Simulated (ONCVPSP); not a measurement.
Scattering properties, ONCV potential for Sc (Z = 21)

ONCVPSP 4.0.1 input, shortened (lines: element, Z, core and valence counts, functional; n l f; lmax; l rc ep ncon nbas qcut; lloc lpopt rc5 dvloc0; l nproj debl; icmod fcfact rcfact), PBE, scalar-relativistic:

```
  Sc 21.00    3    2        4      upf
    1    0    2.00
    2    0    2.00
    2    1    6.00
    3    0    2.00
    3    1    6.00
    2
    0    1.50    0.00    4    8   10.20
    1    1.10    0.00    5   10    6.40
    2    1.50    0.37    4    7    7.00
    4    5    0.90    0.00
    0    2    2.20
    1    2    0.70
    2    2    1.80
    3    5.50    1.40
```

In the s channel the program set the typed energies aside and used -3.176, 0.250 Ha. In the p channel the program set the typed energies aside and used -2.374, 0.250 Ha. In the d channel the program set the typed energies aside and used -1.187, 0.613 Ha.

The phase is arctan(r·R′/R) of the radial function R(r), unwrapped; energies in Ha, scanned from -5 to 5 Ha. A pole is an energy at which the radial function vanishes at the test radius. The pseudo phase is shifted by a multiple of π to meet the all-electron one at the reference energy, and phase errors are pseudo minus all-electron; the curves can meet again beyond the range given. Levels narrower than the energy grid can be missing from the lists of poles.

```csv
channel,radius (bohr),reference energy (Ha),"poles, all-electron","poles, pseudo",unbroken range about the reference energy with phases within 0.05 rad,phase error 1 Ha above the reference energy (rad)
s,1.52,-3.18,-2.30,-2.30,the whole range,-0.000
p,1.12,-2.37,1.68,1.68,the whole range,-0.000
d,1.52,-1.19,-0.09,-0.09,the whole range,-0.000
```

Phases in the s channel:

```
E (Ha)  all-electron  pseudo
 -4.96         0.959   0.959
 -4.48         0.669   0.669
 -4.00        -0.083  -0.083
 -3.52        -0.972  -0.972
 -3.04        -1.343  -1.343
 -2.56        -1.511  -1.511
 -2.08        -1.612  -1.612
 -1.60        -1.689  -1.689
 -1.12        -1.759  -1.759
 -0.64        -1.834  -1.834
 -0.16        -1.928  -1.928
  0.32        -2.063  -2.063
  0.80        -2.289  -2.289
  1.28        -2.710  -2.710
  1.76        -3.361  -3.362
  2.24        -3.893  -3.895
  2.72        -4.180  -4.182
  3.20        -4.338  -4.340
  3.68        -4.435  -4.437
  4.16        -4.501  -4.503
  4.64        -4.549  -4.552
```

The ONCVPSP run behind this took 3.8 s of wall time on one thread (processor not recorded).
